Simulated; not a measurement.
Input:

Input:
```yaml
crystal:
  periodic: [false, false, false]
  atoms:
    - {symbol: Pb, position_ang: [-0.00119146, 0.00638157, 0.63746618]}
    - {symbol: Cl, position_ang: [0.89090641, 1.01631851, -1.54608692]}
    - {symbol: Cl, position_ang: [-0.88515935, -1.04710020, -1.52874995]}
basis:
  gaussian:
    orbitals: def2-TZVPD
hamiltonian:
  xc: {name: PBE}
total_charge: 1
magnetization: {spin_polarized: true, initial_magnetization: 1}
output: {forces: true}
```

Problem. What final total energy does it print?

Solution. -1112.72872 Eh (PBE/def2-TZVPD). The basis has 148 functions.
